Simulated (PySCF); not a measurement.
PySCF input file for C₄H₂F₂O₂, SMILES C1C(=O)C(F)=C(F)O1, HF/def2-TZVP. Coordinates come from a B3LYP-D3(BJ)/def2-SVP optimisation. This is a generated structure with no PubChem entry under its InChIKey; it may be hypothetical. Other conformers were not sampled.

```python
import numpy as np
from pyscf import gto, scf, dft, lo
from pyscf.data import radii
from pyscf.prop.polarizability import rks as pol

mol = gto.M(
    atom='''
    O    -0.29909228    2.39899201    0.00000000
    C     0.05121673    1.24142569    0.00000000
    C     1.50865363    0.74159339    0.00000000
    O     1.44445881   -0.70375999   -0.00000000
    C     0.15693960   -1.02597413   -0.00000000
    F    -0.08906106   -2.30427732   -0.00000000
    C    -0.72388307    0.00892934   -0.00000000
    F    -2.04675696   -0.08417236   -0.00000000
    H     2.05093426    1.06917259    0.89885505
    H     2.05093426    1.06917259   -0.89885505
    ''',
    basis='def2-TZVP',
    charge=0,
    spin=0,
    symmetry=True,
    max_memory=1600,
    verbose=4,
)
mf = scf.RHF(mol).density_fit(auxbasis='def2-universal-jkfit')
mf.conv_tol = 1e-10
mf.max_cycle = 100
mf.kernel()
mf.analyze()

# [left out here: the lines that compute and print the populations, bond orders and multipoles]
```

Output:

```
[...]
MO #247 (A" #85), energy= 9.30525570923662 occ= 0
MO #248 (A" #86), energy= 9.41535731126964 occ= 0
MO #249 (A' #163), energy= 9.43679225544794 occ= 0
MO #250 (A' #164), energy= 9.53256050347653 occ= 0
MO #251 (A' #165), energy= 9.58831867353467 occ= 0
MO #252 (A' #166), energy= 9.68377100182584 occ= 0
MO #253 (A' #167), energy= 23.348366835583 occ= 0
MO #254 (A' #168), energy= 23.6865381854899 occ= 0
MO #255 (A' #169), energy= 24.2498778831894 occ= 0
MO #256 (A' #170), energy= 24.4578374691673 occ= 0
MO #257 (A' #171), energy= 45.4694306611874 occ= 0
MO #258 (A' #172), energy= 45.6327401926443 occ= 0
MO #259 (A' #173), energy= 58.9952735281529 occ= 0
MO #260 (A' #174), energy= 59.2136241862952 occ= 0
 ** Mulliken pop on meta-lowdin orthogonal AOs  **
 ** Mulliken pop  **
pop of  0 O 1s            1.99999
pop of  0 O 2s            1.67831
pop of  0 O 3s            0.00891
pop of  0 O 4s            0.00060
pop of  0 O 5s            0.00007
pop of  0 O 2px           1.83822
pop of  0 O 2py           1.50607
pop of  0 O 2pz           1.43927
pop of  0 O 3px           0.00767
pop of  0 O 3py           0.00239
pop of  0 O 3pz           0.00222
pop of  0 O 4px           0.00094
pop of  0 O 4py           0.00029
pop of  0 O 4pz           0.00078
pop of  0 O 3dxy          0.00429
pop of  0 O 3dyz          0.00407
pop of  0 O 3dz^2         0.00243
pop of  0 O 3dxz          0.00045
pop of  0 O 3dx2-y2       0.00635
pop of  0 O 4dxy          0.00027
pop of  0 O 4dyz          0.00010
pop of  0 O 4dz^2         0.00013
pop of  0 O 4dxz          0.00002
pop of  0 O 4dx2-y2       0.00033
pop of  0 O 4f-3          0.00031
pop of  0 O 4f-2          0.00005
pop of  0 O 4f-1          0.00021
pop of  0 O 4f+0          0.00005
pop of  0 O 4f+1          0.00002
pop of  0 O 4f+2          0.00010
pop of  0 O 4f+3          0.00036
pop of  1 C 1s            1.99999
pop of  1 C 2s            0.90871
pop of  1 C 3s            0.00917
pop of  1 C 4s            0.00064
pop of  1 C 5s            0.00029
pop of  1 C 2px           0.96964
pop of  1 C 2py           0.91645
pop of  1 C 2pz           0.72066
pop of  1 C 3px           0.00804
pop of  1 C 3py           0.01194
pop of  1 C 3pz           0.00159
pop of  1 C 4px           0.00044
pop of  1 C 4py           0.00087
pop of  1 C 4pz           0.00042
pop of  1 C 3dxy          0.00661
pop of  1 C 3dyz          0.00795
pop of  1 C 3dz^2         0.00239
pop of  1 C 3dxz          0.00052
pop of  1 C 3dx2-y2       0.00383
pop of  1 C 4dxy          0.00090
pop of  1 C 4dyz          0.00028
pop of  1 C 4dz^2         0.00019
pop of  1 C 4dxz          0.00024
pop of  1 C 4dx2-y2       0.00113
pop of  1 C 4f-3          0.00097
pop of  1 C 4f-2          0.00006
pop of  1 C 4f-1          0.00094
pop of  1 C 4f+0          0.00058
pop of  1 C 4f+1          0.00045
pop of  1 C 4f+2          0.00033
pop of  1 C 4f+3          0.00123
pop of  2 C 1s            1.99999
pop of  2 C 2s            1.01832
pop of  2 C 3s            0.00392
pop of  2 C 4s            0.00156
pop of  2 C 5s            0.00010
pop of  2 C 2px           1.07738
pop of  2 C 2py           0.69417
pop of  2 C 2pz           1.14841
pop of  2 C 3px           0.00480
pop of  2 C 3py           0.00771
pop of  2 C 3pz           0.00347
pop of  2 C 4px           0.00097
pop of  2 C 4py           0.00063
pop of  2 C 4pz           0.00132
pop of  2 C 3dxy          0.00235
pop of  2 C 3dyz          0.00284
pop of  2 C 3dz^2         0.00398
pop of  2 C 3dxz          0.00180
pop of  2 C 3dx2-y2       0.00441
pop of  2 C 4dxy          0.00058
pop of  2 C 4dyz          0.00005
pop of  2 C 4dz^2         0.00030
pop of  2 C 4dxz          0.00050
pop of  2 C 4dx2-y2       0.00046
pop of  2 C 4f-3          0.00073
pop of  2 C 4f-2          0.00017
pop of  2 C 4f-1          0.00053
pop of  2 C 4f+0          0.00007
pop of  2 C 4f+1          0.00108
pop of  2 C 4f+2          0.00018
pop of  2 C 4f+3          0.00017
pop of  3 O 1s            1.99999
pop of  3 O 2s            1.60619
pop of  3 O 3s            0.00423
pop of  3 O 4s            0.00093
pop of  3 O 5s            0.00003
pop of  3 O 2px           1.46837
pop of  3 O 2py           1.42749
pop of  3 O 2pz           1.84408
pop of  3 O 3px           0.00385
pop of  3 O 3py           0.00595
pop of  3 O 3pz           0.00463
pop of  3 O 4px           0.00080
pop of  3 O 4py           0.00119
pop of  3 O 4pz           0.00180
pop of  3 O 3dxy          0.00193
pop of  3 O 3dyz          0.00041
pop of  3 O 3dz^2         0.00358
pop of  3 O 3dxz          0.00266
pop of  3 O 3dx2-y2       0.00609
pop of  3 O 4dxy          0.00018
pop of  3 O 4dyz          0.00011
pop of  3 O 4dz^2         0.00032
pop of  3 O 4dxz          0.00012
pop of  3 O 4dx2-y2       0.00021
pop of  3 O 4f-3          0.00028
pop of  3 O 4f-2          0.00006
pop of  3 O 4f-1          0.00016
pop of  3 O 4f+0          0.00020
pop of  3 O 4f+1          0.00022
pop of  3 O 4f+2          0.00001
pop of  3 O 4f+3          0.00014
pop of  4 C 1s            1.99999
pop of  4 C 2s            0.86120
pop of  4 C 3s            0.00921
pop of  4 C 4s            0.00073
pop of  4 C 5s            0.00035
pop of  4 C 2px           0.84987
pop of  4 C 2py           0.75196
pop of  4 C 2pz           0.86636
pop of  4 C 3px           0.01297
pop of  4 C 3py           0.00988
pop of  4 C 3pz           0.00306
pop of  4 C 4px           0.00086
pop of  4 C 4py           0.00077
pop of  4 C 4pz           0.00073
pop of  4 C 3dxy          0.00626
pop of  4 C 3dyz          0.00855
pop of  4 C 3dz^2         0.00255
pop of  4 C 3dxz          0.00646
pop of  4 C 3dx2-y2       0.00265
pop of  4 C 4dxy          0.00061
pop of  4 C 4dyz          0.00030
pop of  4 C 4dz^2         0.00025
pop of  4 C 4dxz          0.00006
pop of  4 C 4dx2-y2       0.00185
pop of  4 C 4f-3          0.00086
pop of  4 C 4f-2          0.00004
pop of  4 C 4f-1          0.00083
pop of  4 C 4f+0          0.00093
pop of  4 C 4f+1          0.00066
pop of  4 C 4f+2          0.00035
pop of  4 C 4f+3          0.00097
pop of  5 F 1s            1.99999
pop of  5 F 2s            1.80847
pop of  5 F 3s            0.00402
pop of  5 F 4s            0.00090
pop of  5 F 5s            0.00002
pop of  5 F 2px           1.94066
pop of  5 F 2py           1.55737
pop of  5 F 2pz           1.91791
pop of  5 F 3px           0.00552
pop of  5 F 3py           0.00200
pop of  5 F 3pz           0.00300
pop of  5 F 4px           0.00092
pop of  5 F 4py           0.00103
pop of  5 F 4pz           0.00110
pop of  5 F 3dxy          0.00221
pop of  5 F 3dyz          0.00194
pop of  5 F 3dz^2         0.00160
pop of  5 F 3dxz          0.00012
pop of  5 F 3dx2-y2       0.00452
pop of  5 F 4dxy          0.00026
pop of  5 F 4dyz          0.00018
pop of  5 F 4dz^2         0.00016
pop of  5 F 4dxz          0.00003
pop of  5 F 4dx2-y2       0.00044
pop of  5 F 4f-3          0.00017
pop of  5 F 4f-2          0.00001
pop of  5 F 4f-1          0.00011
pop of  5 F 4f+0          0.00004
pop of  5 F 4f+1          0.00001
pop of  5 F 4f+2          0.00006
pop of  5 F 4f+3          0.00012
pop of  6 C 1s            1.99999
pop of  6 C 2s            0.89609
pop of  6 C 3s            0.00695
pop of  6 C 4s            0.00107
pop of  6 C 5s            0.00031
pop of  6 C 2px           0.71963
pop of  6 C 2py           1.01355
pop of  6 C 2pz           1.19142
pop of  6 C 3px           0.00830
pop of  6 C 3py           0.00997
pop of  6 C 3pz           0.00368
pop of  6 C 4px           0.00065
pop of  6 C 4py           0.00173
pop of  6 C 4pz           0.00094
pop of  6 C 3dxy          0.00644
pop of  6 C 3dyz          0.00083
pop of  6 C 3dz^2         0.00221
pop of  6 C 3dxz          0.00877
pop of  6 C 3dx2-y2       0.00147
pop of  6 C 4dxy          0.00052
pop of  6 C 4dyz          0.00013
pop of  6 C 4dz^2         0.00036
pop of  6 C 4dxz          0.00035
pop of  6 C 4dx2-y2       0.00144
pop of  6 C 4f-3          0.00061
pop of  6 C 4f-2          0.00006
pop of  6 C 4f-1          0.00048
pop of  6 C 4f+0          0.00086
pop of  6 C 4f+1          0.00074
pop of  6 C 4f+2          0.00023
pop of  6 C 4f+3          0.00127
pop of  7 F 1s            1.99999
pop of  7 F 2s            1.81730
pop of  7 F 3s            0.00359
pop of  7 F 4s            0.00077
pop of  7 F 5s            0.00002
pop of  7 F 2px           1.53530
pop of  7 F 2py           1.95859
pop of  7 F 2pz           1.95179
pop of  7 F 3px           0.00132
pop of  7 F 3py           0.00521
pop of  7 F 3pz           0.00309
pop of  7 F 4px           0.00090
pop of  7 F 4py           0.00091
pop of  7 F 4pz           0.00116
pop of  7 F 3dxy          0.00148
pop of  7 F 3dyz          0.00001
pop of  7 F 3dz^2         0.00143
pop of  7 F 3dxz          0.00147
pop of  7 F 3dx2-y2       0.00408
pop of  7 F 4dxy          0.00019
pop of  7 F 4dyz          0.00001
pop of  7 F 4dz^2         0.00014
pop of  7 F 4dxz          0.00014
pop of  7 F 4dx2-y2       0.00037
pop of  7 F 4f-3          0.00007
pop of  7 F 4f-2          0.00000
pop of  7 F 4f-1          0.00001
pop of  7 F 4f+0          0.00003
pop of  7 F 4f+1          0.00009
pop of  7 F 4f+2          0.00005
pop of  7 F 4f+3          0.00015
pop of  8 H 1s            0.84881
pop of  8 H 2s            0.00708
pop of  8 H 3s            0.00258
pop of  8 H 2px           0.00051
pop of  8 H 2py           0.00028
pop of  8 H 2pz           0.00097
pop of  9 H 1s            0.84881
pop of  9 H 2s            0.00708
pop of  9 H 3s            0.00258
pop of  9 H 2px           0.00051
pop of  9 H 2py           0.00028
pop of  9 H 2pz           0.00097
 [note: PySCF takes these on meta-Lowdin orbitals]
 ** Mulliken atomic charges  **
charge of    0O =     -0.50528
charge of    1C =      0.42256
charge of    2C =      0.01708
charge of    3O =     -0.38622
charge of    4C =      0.59786
charge of    5F =     -0.25489
charge of    6C =      0.11899
charge of    7F =     -0.28965
charge of    8H =      0.13977
charge of    9H =      0.13977
Dipole moment(X, Y, Z, Debye):  2.86882, -1.59376, -0.00000
Mulliken charges [-0.4444  0.2707  0.0636 -0.3342  0.4772 -0.2032  0.1331 -0.2513  0.1443
  0.1443] spin [0. 0. 0. 0. 0. 0. 0. 0. 0. 0.]
lowdin charges [ 0.065  -0.2789 -0.1427  0.2281 -0.2974  0.2291 -0.2569  0.1684  0.1426
  0.1426] spin [0. 0. 0. 0. 0. 0. 0. 0. 0. 0.]
meta_lowdin charges [-0.5053  0.4226  0.0171 -0.3862  0.5979 -0.2549  0.119  -0.2896  0.1398
  0.1398] spin [0. 0. 0. 0. 0. 0. 0. 0. 0. 0.]
IAO charges [-0.5092  0.4353 -0.0457 -0.3987  0.6197 -0.2649  0.1157 -0.2955  0.1716
  0.1716] spin [0. 0. 0. 0. 0. 0. 0. 0. 0. 0.]
bond order O1-C2: Mayer 1.968, Wiberg (Lowdin) 2.644
bond order O1-C3: Mayer -0.010, Wiberg (Lowdin) 0.139
bond order C2-C3: Mayer 0.997, Wiberg (Lowdin) 1.096
bond order C2-O4: Mayer 0.014, Wiberg (Lowdin) 0.104
bond order C3-O4: Mayer 0.836, Wiberg (Lowdin) 1.279
bond order C2-C5: Mayer 0.020, Wiberg (Lowdin) 0.302
bond order C3-C5: Mayer 0.046, Wiberg (Lowdin) 0.222
bond order O4-C5: Mayer 1.159, Wiberg (Lowdin) 1.653
bond order C5-F6: Mayer 1.084, Wiberg (Lowdin) 1.814
bond order O1-C7: Mayer -0.015, Wiberg (Lowdin) 0.161
bond order C2-C7: Mayer 1.109, Wiberg (Lowdin) 1.224
bond order C3-C7: Mayer -0.045, Wiberg (Lowdin) 0.186
bond order O4-C7: Mayer 0.014, Wiberg (Lowdin) 0.178
bond order C5-C7: Mayer 1.719, Wiberg (Lowdin) 1.698
bond order F6-C7: Mayer -0.010, Wiberg (Lowdin) 0.118
bond order C5-F8: Mayer 0.001, Wiberg (Lowdin) 0.122
bond order C7-F8: Mayer 0.979, Wiberg (Lowdin) 1.718
bond order C3-H9: Mayer 0.958, Wiberg (Lowdin) 0.877
bond order C3-H10: Mayer 0.958, Wiberg (Lowdin) 0.877
dipole / D [ 2.8688 -1.5938  0.    ] traceless quadrupole (Buckingham) / D A [[  3.6114   7.6133  -0.    ]
 [  7.6133 -11.1032   0.    ]
 [ -0.       0.       7.4919]]
ESP charges [-0.5159  0.5107 -0.2859 -0.2524  0.4264 -0.1318  0.0115 -0.1623  0.1998
  0.1998]
Isotropic polarizability 48.1606532075
Polarizability anisotropy 26.8439764671
```

Self-consistency was reached.

Cost: around 50 core-seconds (rough).
